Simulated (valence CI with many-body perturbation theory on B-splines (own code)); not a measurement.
# Energy levels of Ds LXXI

Level of theory: relativistic CI+MBPT: four valence electrons over a frozen Dirac-Fock core [Kr], radial functions for each j: 7 s, 7 p, 8 d, 6 f, 4 g, 1 h, with the one-electron correlation potential Σ1 (screened to all orders), the two-electron term Σ2, the three-electron term Σ3, Breit, model QED; selected single and double excitations, second order for the rest, scaled by the run's own slope (own B-spline code, finite nucleus).

The last digits are not significant, and no measured levels were compared; by estimate large intervals hold to a few tenths of a per cent, small ones and those within an open d or f shell to about a per cent. Excitations out of the core, of the other parity, are not computed and may begin above about 246 eV (a cautious bound); beyond it only levels of the ground parity were kept, without lifetimes.

Levels 1 to 31 of 31, with energies above the lowest level, (4d3/2^4) J=0. "Leading %" is the weight of the configuration and term that name the level; weights of strongly mixed levels are sums over their largest components and can fall short. In the jj column 3d3/2^4 stands for four electrons in 3d with j = 3/2. Lifetimes count E1, E2, E3, M1 and M2 decay at the calculated energies, and are blank where another channel may lead or the interval is too uncertain; long ones can be off by a factor of two.

| No. | Configuration | Term | J | E (× 10³ cm⁻¹) | Leading % | Leading jj | Second component | Lifetime |
| --- | --- | --- | --- | --- | --- | --- | --- | --- |
| 1 | 4d4 | 3P | 0 | 0.00 | 62 | 4d3/2^4 (100 %) | 21 % 4d4 5D |  |
| 2 | 4d4 | 5D | 1 | 1117.0 | 51 | 4d3/2^3 4d5/2 (100 %) | 49 % 4d4 3P | 32.1 ns |
| 3 | 4d4 | 1G | 4 | 1185.7 | 28 | 4d3/2^3 4d5/2 (100 %) | 27 % 4d4 3F |  |
| 4 | 4d4 | 1D | 2 | 1208.5 | 22 | 4d3/2^3 4d5/2 (99 %) | 21 % 4d4 3D | 12.2 μs |
| 5 | 4d4 | 3F | 3 | 1223.6 | 32 | 4d3/2^3 4d5/2 (100 %) | 20 % 4d4 3G |  |
| 6 | 4d4 | 5D | 2 | 2277.7 | 63 | 4d3/2^2 4d5/2^2 (100 %) | 15 % 4d4 3P |  |
| 7 | 4d4 | 5D | 0 | 2283.4 | 68 | 4d3/2^2 4d5/2^2 (100 %) | 25 % 4d4 1S |  |
| 8 | 4d4 | 3H | 4 | 2302.4 | 41 | 4d3/2^2 4d5/2^2 (100 %) | 30 % 4d4 5D |  |
| 9 | 4d4 | 5D | 3 | 2311.5 | 46 | 4d3/2^2 4d5/2^2 (99 %) | 25 % 4d4 3G |  |
| 10 | 4d4 | 3H | 5 | 2331.3 | 65 | 4d3/2^2 4d5/2^2 (100 %) | 35 % 4d4 3G |  |
| 11 | 4d4 | 1I | 6 | 2350.4 | 58 | 4d3/2^2 4d5/2^2 (100 %) | 42 % 4d4 3H |  |
| 12 | 4d4 | 3D | 1 | 2363.2 | 48 | 4d3/2^2 4d5/2^2 (99 %) | 36 % 4d4 3P |  |
| 13 | 4d4 | 3F | 3 | 2372.6 | 45 | 4d3/2^2 4d5/2^2 (100 %) | 26 % 4d4 3G |  |
| 14 | 4d4 | 3G | 4 | 2383.1 | 49 | 4d3/2^2 4d5/2^2 (100 %) | 42 % 4d4 1G |  |
| 15 | 4d4 | 3F | 2 | 2391.7 | 35 | 4d3/2^2 4d5/2^2 (100 %) | 29 % 4d4 3P |  |
| 16 | 4d4 | 3F | 2 | 2460.4 | 56 | 4d3/2^2 4d5/2^2 (100 %) | 26 % 4d4 3P |  |
| 17 | 4d4 | 3F | 4 | 2488.0 | 64 | 4d3/2^2 4d5/2^2 (100 %) | 32 % 4d4 1G |  |
| 18 | 4d4 | 1D | 2 | 2564.6 | 57 | 4d3/2^2 4d5/2^2 (99 %) | 20 % 4d4 3P |  |
| 19 | 4d4 | 1S | 0 | 2664.2 | 63 | 4d3/2^2 4d5/2^2 (99 %) | 36 % 4d4 3P |  |
| 20 | 4d4 | 5D | 4 | 3468.1 | 45 | 4d3/2 4d5/2^3 (100 %) | 23 % 4d4 3H |  |
| 21 | 4d4 | 5D | 3 | 3472.4 | 41 | 4d3/2 4d5/2^3 (100 %) | 37 % 4d4 3F |  |
| 22 | 4d4 | 3D | 1 | 3500.6 | 39 | 4d3/2 4d5/2^3 (100 %) | 31 % 4d4 3P |  |
| 23 | 4d4 | 3G | 5 | 3513.3 | 65 | 4d3/2 4d5/2^3 (100 %) | 35 % 4d4 3H |  |
| 24 | 4d4 | 3H | 6 | 3516.8 | 58 | 4d3/2 4d5/2^3 (100 %) | 42 % 4d4 1I |  |
| 25 | 4d4 | 3F | 2 | 3555.2 | 45 | 4d3/2 4d5/2^3 (99 %) | 34 % 4d4 3P |  |
| 26 | 4d4 | 3D | 3 | 3565.9 | 37 | 4d3/2 4d5/2^3 (100 %) | 26 % 4d4 1F |  |
| 27 | 4d4 | 1S | 0 | 3603.7 | 59 | 4d3/2 4d5/2^3 (98 %) | 35 % 4d4 3P |  |
| 28 | 4d4 | 3P | 1 | 3645.7 | 84 | 4d3/2 4d5/2^3 (100 %) | 13 % 4d4 3D |  |
| 29 | 4d4 | 3F | 3 | 3648.5 | 61 | 4d3/2 4d5/2^3 (100 %) | 34 % 4d4 1F |  |
| 30 | 4d4 | 1G | 4 | 3649.7 | 58 | 4d3/2 4d5/2^3 (100 %) | 25 % 4d4 3F |  |
| 31 | 4d4 | 1D | 2 | 3664.4 | 47 | 4d3/2 4d5/2^3 (99 %) | 27 % 4d4 3P |  |

The ionisation energy to 4d3 2D_3/2 of the next ion comes out as 5303.2 eV (NIST: 5300 ± 60 eV (theoretical)). All 31 levels together are meant to be complete up to 1981.1 × 10³ cm⁻¹.

The calculation behind this took 40 s of wall time on one thread of Intel Xeon at 2.3 GHz. The host was shared, so the time is rough.
